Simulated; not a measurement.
Reactions of C₄H₃F₅ (`FC(=CC(F)F)C(F)F`).

Computed with an electronic-structure code on PBE0-D4/def2-TZVP structures; ΔE is electronic, products minus reactants. CCSD(T)/CBS is the MP2 limit (def2-TZVPP, def2-QZVPP) plus CCSD(T) − MP2 in def2-TZVPP, frozen cores. This one scheme is used for every species, atoms too. Double bonds are as drawn, so ΔE can hold a change between cis and trans. No spin–orbit coupling; open shells (•) take unrestricted orbitals. Spin–orbit coupling would lower the free atoms: a little for C, F. One conformer a species, not always the lowest.

Order these by ΔE at CCSD(T)/CBS, lowest first. (Best estimate.)
A. `F/C(=C/C(F)F)C(F)F` → `F/C=C(\F)C(F)F` + `[CH]F`
B. `F/C(=C/C(F)F)C(F)F` + `O[SiH3]` → `FC(F)O[SiH3]` + `C=C(F)C(F)F`
C. `F/C(=C/C(F)F)C(F)F` → `FC(F)=CC(F)F` + `[CH]F`
D. `F/C(=C/C(F)F)C(F)F` → `F[C]F` + `F/C=C/C(F)F`
E. `F/C(=C/C(F)F)C(F)F` → 4 C• + 5 F• + 3 H•
F. `F/C(=C/C(F)F)C(F)F` → `FC/C(F)=C\C(F)(F)F`
G. `F/C(=C/C(F)F)C(F)F` + H₂ → `F/C=C/C(F)F` + `FCF`

G (-55.4 kJ/mol), F (-27.5 kJ/mol), B (-15.6 kJ/mol), D (+235.7 kJ/mol), C (+375.5 kJ/mol), A (+415.8 kJ/mol), E (+5035.8 kJ/mol).

Largest T1 diagnostic: 0.018, for `[CH]F`.

Wall times of runs on species here: PBE0-D4/def2-TZVP vibrational analysis (12 runs), 0.15 s to 3.5 min each. They ran on 2 to 4 threads of various AMD EPYC, Arm Neoverse and Intel Xeon processors (where recorded), plus one NVIDIA H100 GPU for 2 of the runs. Some shared hosts and GPUs; development build.
